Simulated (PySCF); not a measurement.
Simulated characterisation data

PySCF 2.14 calculation with shieldings: GIAO PBE0/pcSseg-1, spin–spin couplings from B3LYP/pcJ-1 and structure optimised with GFN2-xTB; no relativistic terms, single conformer, isolated molecule, averaged over atoms made equivalent by symmetry, fast rotation or ring inversion.

Scale: ¹H (σ = 31.72 ppm), ¹³C (σ = 186.93 ppm) against TMS (reference shieldings calculated alike). Multiplet labels drop J under 1 Hz and among equivalent protons, and merge close values. Unscaled 3J(H,H) run several per cent high. Where no couplings were computed, multiplicities follow the n + 1 count of equivalent neighbours, and m marks all less simple cases (inequivalent or close neighbours, rings, F or P nearby). Shifts are as computed. Against solution values, carbons near 30 ppm lie about +3 ppm off and those near 130 ppm about +5 ppm; carbons on Cl a further +6 ppm. Of 1211 compounds with measured shifts, 218 miss one by over three times the rms of a fit or turn the order of signals round; such compounds aren't used in these exercises. Carbons bonded to Cl come out too deshielded. OH and NH positions are gas-phase values without hydrogen bonding to other molecules.

**1.** SMILES C/C=N/O, C₂H₅NO. ¹H NMR (400 MHz, computed): δ 7.40 (q, J = 6.6 Hz, 1H), 6.70 (br s, 1H), 1.98 (d, J = 6.6 Hz, 3H). ¹³C{¹H} NMR (computed): δ 146.0 (CH), 19.7 (CH3).

**2.** SMILES [C@@H]1(C)[SiH2]C[C@@H]1C(Cl)Cl, C₅H₁₀Cl₂Si. ¹H NMR (400 MHz, computed): δ 6.14 (d, 1H), 4.70 (m, 1H), 4.70 (m, 1H), 2.88 (m, 1H), 2.24 (m, 1H), 1.69 (m, 1H), 1.65 (m, 1H), 1.26 (d, 3H). ¹³C{¹H} NMR (computed): δ 91.2 (CH), 51.0 (CH), 26.9 (CH), 14.9 (CH3), 11.4 (CH2).

**3.** SMILES C=C(Cl)OC(=O)CC, C₅H₇ClO₂. ¹H NMR (400 MHz, computed): δ 6.54 (br s, 1H), 5.26 (br s, 1H), 2.45 (q, 2H), 1.21 (t, 3H). ¹³C{¹H} NMR (computed): δ 177.4 (C), 154.5 (C), 105.5 (CH2), 32.5 (CH2), 10.6 (CH3).

**4.** SMILES O=C([SiH3])O[Si@@H]([SiH3])N[SiH3], CH₁₁NO₂Si₄. ¹H NMR (400 MHz, computed): δ 5.66 (q, 1H), 4.76 (s, 3H), 4.10 (s, 3H), 3.72 (d, 3H), -0.11 (br s, 1H). ¹³C{¹H} NMR (computed): δ 189.0.

Wall time of the runs: B3LYP/pcJ-1 indirect spin-spin coupling (9 atoms), 24 s; PBE0/pcSseg-1 NMR shielding (4 runs, 9 to 19 atoms), 8.3 s to 2.1 min each. They ran on one thread of Arm Neoverse V2 or Intel Xeon at 2.5 GHz (where recorded). Each time covers all that its run computed. Some hosts were shared with other jobs, which can slow a run.
